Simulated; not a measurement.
Results of a calculation; reference values are marked as such.
Fl I, configuration [Rn] 5f14 6d10 7s2 7p2 (a chosen configuration; the ground configuration is not known). Level of theory: non-relativistic Kohn-Sham, BLYP, spin-polarised, spherical densities, point nucleus; open shells are filled with parallel spins first (spin-orbit coupling, left out, can overturn this in heavy ions); relativity is left out, which matters for an element this heavy (a radial shooting solver on a logarithmic mesh with Libxc functionals).

Local quantities along the radius. ELF = 1/(1 + alpha^2) is the electron localisation function; alpha = (tau - tau_W)/tau_unif compares the Pauli kinetic energy density with that of the uniform gas (summed over spins); -r V(r) is the screened charge that the Kohn-Sham potential of spin up presents (atomic units).

| r (bohr) | ELF | alpha | -r V(r) |
|---|---|---|---|
| 0.0009955 | 0.999 | 0.02858 | 113.2 |
| 0.001382 | 0.999 | 0.03218 | 112.9 |
| 0.001903 | 0.999 | 0.03778 | 112.5 |
| 0.002642 | 0.998 | 0.04746 | 111.9 |
| 0.003668 | 0.996 | 0.06515 | 111.1 |
| 0.005051 | 0.990 | 0.09967 | 110.1 |
| 0.007011 | 0.969 | 0.1798 | 108.6 |
| 0.009733 | 0.871 | 0.3847 | 106.7 |
| 0.01351 | 0.564 | 0.8800 | 104.1 |
| 0.01861 | 0.341 | 1.391 | 100.8 |
| 0.02583 | 0.488 | 1.024 | 96.67 |
| 0.03586 | 0.693 | 0.6654 | 91.43 |
| 0.04978 | 0.568 | 0.8728 | 84.99 |
| 0.06855 | 0.400 | 1.225 | 77.52 |
| 0.09516 | 0.619 | 0.7838 | 68.82 |
| 0.1321 | 0.513 | 0.9734 | 59.15 |
| 0.1834 | 0.444 | 1.120 | 48.99 |
| 0.2525 | 0.705 | 0.6470 | 39.26 |
| 0.3506 | 0.274 | 1.629 | 29.88 |
| 0.4866 | 0.646 | 0.7408 | 21.52 |
| 0.6702 | 0.572 | 0.8650 | 14.51 |
| 0.9303 | 0.369 | 1.306 | 9.181 |
| 1.291 | 0.684 | 0.6795 | 5.514 |
| 1.793 | 0.435 | 1.139 | 3.145 |
| 2.469 | 0.305 | 1.510 | 1.880 |
| 3.427 | 0.638 | 0.7538 | 1.201 |
| 4.758 | 0.616 | 0.7900 | 0.7618 |
| 6.605 | 0.202 | 1.989 | 0.4578 |
| 9.096 | 0.014 | 8.281 | 0.2778 |
| 12.63 | 0.000 | 70.86 | 0.1677 |

On this mesh the ELF has minima near r = 0.019, 0.069, 0.16, 0.35, 0.79, 2.1 bohr, which separate the shells, and maxima near 0.036 (0.69), 0.11 (0.64), 0.25 (0.70), 0.57 (0.71), 1.3 (0.68), 4.0 (0.69).

Run time: the run behind this took 0.23 s of wall time on one thread (processor not recorded).
